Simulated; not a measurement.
PBE against PBE0 for C2H9FSi2 (SMILES C[Si](C)(F)[SiH3]), multiplicity 1. Each level is taken at its own relaxed geometries (where no basis is named, def2-TZVP; DFT functionals carry a dispersion term only where D3 is named).

The structure compared is the lowest at PBE0 among those that both levels reach and that pass the checks made (modes over 15 cm⁻¹, clear bonding, no singlet with degenerate open orbitals and, where defined, T1 under 0.022 for singlets or 0.03 for open shells and <S²> within 0.1 of the pure value). Its geometry at PBE0:

```xyz
14

C      1.0731    -1.4975    -0.2901
Si     0.2947     0.0394     0.4208
C      0.8944     1.5728    -0.4523
F      0.7582     0.1479     1.9642
Si    -2.0542    -0.0979     0.4094
H      0.7871    -1.6262    -1.3377
H      0.7611    -2.3897     0.2571
H      2.1638    -1.4323    -0.2424
H      0.4779     2.4755     0.0001
H      0.6018     1.5568    -1.5058
H      1.9850     1.6395    -0.4047
H     -2.5457    -0.2007    -0.9945
H     -2.5286    -1.2984     1.1515
H     -2.6688     1.1109     1.0242
```
Charge 0, spin multiplicity 1.

| quantity | PBE | PBE0 | PBE − PBE0 |
|---|---|---|---|
| CC(F)([SiH3])[SiH3] (Cs) above C[Si](C)(F)[SiH3] (Cs) (kcal/mol) | 70.4 | 72.2 | -1.8 |
| mean C–H bond (Å) | 1.100 | 1.093 | +0.007 |
| mean C–Si bond (Å) | 1.876 | 1.864 | +0.012 |
| mean F–Si bond (Å) | 1.636 | 1.615 | +0.020 |
| mean Si–H bond (Å) | 1.499 | 1.490 | +0.009 |
| mean Si–Si bond (Å) | 2.362 | 2.353 | +0.009 |
| highest mode (cm⁻¹) | 3058 | 3138 | -80 |
| harmonic zero-point energy (kcal/mol) | 61.78 | 63.63 | -1.85 |

Energy differences are electronic, without zero-point terms. The ab initio and DFT runs are restricted. Only some starts were tried; other isomers or loose complexes may lie lower. Modes are matched by rank, not by symmetry. 

PBE0 is itself an approximate functional, so these are differences between two approximations. Differences are taken before rounding.
Bonds are judged by distance (1.2 times the sum of covalent radii, 1.32 for bridging hydrogen, 1.5 where pieces are held stiffly; atoms across a flat four-ring of two O, N, S or halogen bridges, and doubly bridged s-block atoms, are not joined).
